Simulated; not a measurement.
Calculated with an electronic-structure code (gas phase, PBE0-D4/def2-TZVP geometries, no zero-point term in ΔE). CBS: MP2 limit from def2 TZ/QZ plus the TZ coupled-cluster correction, frozen cores. This one scheme is used for every species. DFT in def2-TZVPP. B3LYP here is the variant with VWN-RPA as its local correlation; programs differ in this. For Ge outer-core shells are correlated without core-valence functions, which leaves a few kJ/mol of doubt a bond. Scalar relativity is left out up to krypton. Each species was taken in one conformer, which may not be the lowest.

Reaction (ligand exchange at the Si–S bond): `O[SiH2][S][GeH3]` + `OCO` → `OCO[SiH2]O` + `[SH][GeH3]`

**Question.** Is it downhill or uphill in electronic energy at CCSD(T)/CBS, and by how much? (An estimate is asked.)

**Answer.** Computed: Downhill: ΔE = -0.37 eV.

**Question.** What do these levels give: PBE-D4, r2SCAN-D4, PBE0-D4, ωB97X-V, ωB97M-V, B2PLYP, B3LYP, MP2/def2-TZVPP, MP2/def2-QZVPP, HF/CBS(def2), MP2/CBS(def2), CCSD/CBS(def2)? (Estimate.)

**Answer.** The calculation gave: PBE-D4 -0.26, r2SCAN-D4 -0.37, PBE0-D4 -0.28, ωB97X-V -0.41, ωB97M-V -0.41, B2PLYP -0.44, B3LYP -0.45, MP2/def2-TZVPP -0.38, MP2/def2-QZVPP -0.36, HF/CBS(def2) -0.57, MP2/CBS(def2) -0.33, CCSD/CBS(def2) -0.40 eV.

Largest T1 diagnostic among the species: 0.012.

In def2-TZVPP, CCSD(T) changes the Hartree–Fock value by +0.13 eV (the triples alone add +0.03 eV) and MP2 changes it by +0.17 eV. The D4 term adds +0.03 eV with B3LYP and +0.02 eV with PBE0; it sums over pairs of atoms, weighted by their polarisabilities, and B3LYP, whose exchange is more repulsive, gets the larger term.

Wall times of runs on species here (6 to 11 atoms): PBE-D4/def2-TZVPP single point (4 runs), 1 to 2.6 s each on 2 to 4 threads; CCSD(T)/def2-QZVPP single point, 3.1 s on one NVIDIA H100 GPU, with 2 threads; MP2/def2-QZVPP single point (3 runs), 7.5 to 29 s each on 2 to 4 threads; PBE0-D4/def2-TZVP vibrational analysis, 33 s on 2 threads. They ran on various AMD EPYC and Arm Neoverse processors (where recorded). Some hosts and some GPUs were shared, and the program was a development build.
